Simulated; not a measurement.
Neutral francium, configuration [Rn] 7s1.

Calculated with a radial shooting solver on a logarithmic mesh with Libxc functionals: scalar-relativistic Kohn-Sham, r2SCAN, spin-polarised, spherical densities, finite nucleus; open shells are filled with parallel spins first (spin-orbit coupling, left out, can overturn this in heavy ions); meta-GGA in the generalised Kohn-Sham scheme; Fermi nuclear charge, rms radius 5.6951 fm.

Energy parts (hartree):
part                       energy
total                 -24251.3150
kinetic                27898.2234
electron-nucleus      -60895.6755
Hartree                 9174.5071
exchange-correlation    -428.3700

Orbitals (lengths in bohr, moments of r in powers of bohr):
orbital  occ.  eigenvalue (hartree)      <r>
1s up       1             -3727.419  0.01480
1s down     1             -3727.419  0.01480
2s up       1             -683.1465  0.06221
2s down     1             -683.1464  0.06221
2p up       3             -577.5845  0.05719
2p down     3             -577.5845  0.05719
3s up       1             -169.0098   0.1604
3s down     1             -169.0098   0.1604
3p up       3             -139.1408   0.1634
3p down     3             -139.1408   0.1634
3d up       5             -110.8695   0.1484
3d down     5             -110.8695   0.1484
4s up       1             -41.18473   0.3501
4s down     1             -41.18456   0.3501
4p up       3             -31.36971   0.3747
4p down     3             -31.36952   0.3747
4d up       5             -20.66578   0.3912
4d down     5             -20.66556   0.3912
4f up       7              -9.06744   0.3973
4f down     7              -9.06723   0.3973
5s up       1              -8.28554   0.7520
5s down     1              -8.28527   0.7520
5p up       3              -5.39176   0.8485
5p down     3              -5.39138   0.8484
5d up       5              -2.16572    1.034
5d down     5              -2.16480    1.034
6s up       1              -1.07514    1.774
6s down     1              -1.07424    1.776
6p up       3              -0.46595    2.266
6p down     3              -0.46427    2.245
7s up       1              -0.08946    5.494

The highest occupied level is 7s up at -2.434 eV. Spin moment in Bohr magnetons: 1.

Run time: the run behind this needed 0.38 s of wall time on one thread (processor not recorded).
